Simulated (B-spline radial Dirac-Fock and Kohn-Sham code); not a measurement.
# Core and valence levels of Es⁸¹⁺

System: the Es⁸¹⁺ ion, 1s2 2s2 2p6 3s2 3p6; nuclear rms radius 5.8505 fm (A = 252).

Input file task.json (cfg lists n, l and occupation; rrms is the nuclear radius in fm):

```json
{"items": [{
  "Z": 99,
  "q": 81,
  "cfg": [[1, 0, 2], [2, 0, 2], [2, 1, 6], [3, 0, 2], [3, 1, 6]],
  "A": 252,
  "rrms": 5.8505,
  "do": ["binding"]
}]}
```

Launch: `python xray_run.py task.json out`

These are calculated numbers from a radial finite-basis atomic code; the model is Dirac-Fock (average of configuration) total-energy differences with a finite nucleus, the Breit interaction including its frequency dependence, and self-energy and vacuum-polarisation corrections. No correlation. Energies are counted from the vacuum level.

All terms are in eV, carry their sign (relaxation lowers the binding energy) and add up to the binding energy; ⟨r⟩ is the mean radius of the orbital in the initial state.

| subshell | −ε (Koopmans) | relaxation | Breit | QED | binding energy | ⟨r⟩ (bohr) |
| --- | --- | --- | --- | --- | --- | --- |
| K | 146965.4 | -44.58 | -624.32 | -334.44 | 145962.1 | 0.012 |
| L1 | 34270.2 | -9.91 | -80.03 | -59.36 | 34120.9 | 0.050 |
| L2 | 33414.7 | -13.82 | -129.08 | -7.41 | 33264.4 | 0.040 |
| L3 | 27772.5 | -9.34 | -61.84 | -8.74 | 27692.6 | 0.051 |
| M1 | 13447.9 | -1.24 | -19.50 | -15.67 | 13411.5 | 0.125 |
| M2 | 13100.1 | -1.67 | -31.71 | -2.68 | 13064.0 | 0.116 |
| M3 | 11590.7 | -1.11 | -15.18 | -3.01 | 11571.4 | 0.133 |

For the deepest level, K (1s), the Breit terms make up -0.428 % of the binding energy, QED -0.229 % and orbital relaxation -0.031 %.

Spin-orbit splittings: 2p 5571.8 eV, 3p 1492.7 eV.

Going to the tabulated ground configuration of the next ion removes an electron from M3 (3p3/2), computed at 11571.4 eV. NIST lists 11570 ± 160 eV as the ionisation energy of this species (theoretical), -1.39 eV from the computed value, within the stated uncertainty.
